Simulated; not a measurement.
Z-matrix (Å, degrees):
```
C
Si 1 1.875
H 1 1.094 2 110.3
H 1 1.092 2 110.9 3 -120.2
H 1 1.092 2 110.6 3 119.8
C 2 1.911 1 119.9 3 71.0
Al 2 2.329 1 135.3 3 138.3
H 2 1.493 1 110.3 3 -58.0
H 6 1.102 2 109.9 1 26.9
H 6 1.089 2 121.9 1 -102.2
H 7 1.584 2 167.9 1 86.5
```

Charge 0, multiplicity 1.

Task: List the PBE/def2-TZVPP orbital energies in eV. (Estimate.)

Result: Computed: Occupied: -1779.10, -1506.64, -268.59, -268.17, -136.83, -106.90, -93.56, -93.56, -93.54, -69.03, -68.79, -68.75, -17.30, -16.38, -11.82, -10.27, -9.87, -9.68, -9.42, -8.36, -7.61, -6.01, -4.84. Lowest empty: -2.45, -1.15, -0.27, 0.42, 0.97, 1.33, 1.41, 2.05.
